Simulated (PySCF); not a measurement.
C5H6O, SMILES C1O[C@H](C=1)C=C. The structure is a stationary point at PBE-D3(BJ)/def2-SVP. The structure was generated by enumeration; whether it is a known compound was not checked. One conformer was computed; it need not be the lowest.

These are PySCF with PBE-D3(BJ)/def2-SVP values and carry that method's errors.

Harmonic wavenumbers (cm⁻¹): 124, 214, 254, 443, 572, 645, 659, 847, 861, 891, 906, 909, 975, 988, 1025, 1056, 1129, 1132, 1242, 1260, 1293, 1370, 1587, 1674, 2972, 3077, 3090, 3146, 3189, 3228. Rotational constants (GHz): 8.361, 3.006, 2.575; symmetry number 1.

Work out the zero-point energy and the ideal-gas rigid-rotor harmonic-oscillator thermochemistry at 298.15 K and 1 atm.

ZPE = ½ Σ hcν = ½ × 40759 cm⁻¹ = 243.80 kJ/mol. H − E(el) = 261.46 kJ/mol. Entropy in J/(mol K): translation 163.72, rotation 108.83, vibration 42.48, total 315.02. G − E(el) = 167.53 kJ/mol. Cp = 96.57 J/(mol K). Modes under 150 cm⁻¹ make the vibrational entropy uncertain.
